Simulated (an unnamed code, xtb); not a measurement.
One start relaxed at several levels (xtb for GFN2-xTB, else the unnamed code in def2-TZVP with def2 ECPs; the unnamed code runs restricted): Ge2Te2, start arrangement: linear chain, atoms in the order Ge-Te-Ge-Te.

```xyz
4

Ge    -1.1955    -2.5341    -2.6673
Te    -0.3985    -0.8447    -0.8891
Ge     0.3985     0.8447     0.8891
Te     1.1955     2.5341     2.6673
```
Charge 0, spin multiplicity 1.

Bonds are judged by distance (1.2 times the sum of covalent radii, 1.32 for bridging hydrogen, 1.5 where pieces are held stiffly; atoms across a flat four-ring of two O, N, S or halogen bridges, and doubly bridged s-block atoms, are not joined).

```csv
level,first stationary point,lowering from it (kcal/mol),final structure,point group,Ge–Te bonds (Å),lowest mode (cm⁻¹),"rough cost (core-s, shared machine)"
GFN2-xTB,"not proven a minimum (small imaginary modes left: 13i, 13i, 7i, 7i cm⁻¹)",0.0,separated GeTe + GeTe (closest contact Te···Ge 4.2 Å),C∞v,2.357 to 2.361,13i,-
PBE0-D3(BJ),"not proven a minimum (small imaginary modes left: 11i, 11i, 5i, 5i cm⁻¹)",0.0,separated GeTe + GeTe (closest contact Te···Ge 4.2 Å),C∞v,2.340 to 2.341,11i,300
```

Spin–orbit coupling is left out, which matters for heavy atoms. The multiplicity was held at 1; other spin states were not compared, and one may lie lower. Distances between the pieces and their soft modes are only loosely converged.
GFN2-xTB: Another start of this set ends 41.0 kcal/mol lower at this level (three-dimensional, 4 bonds (2 Ge with 2 neighbours, 2 Te with 2 neighbours); C2v).
PBE0-D3(BJ): Another start of this set ends 36.8 kcal/mol lower at this level (puckered four-ring of alternating Ge and Te, 4 equal Ge–Te bonds; C2v).
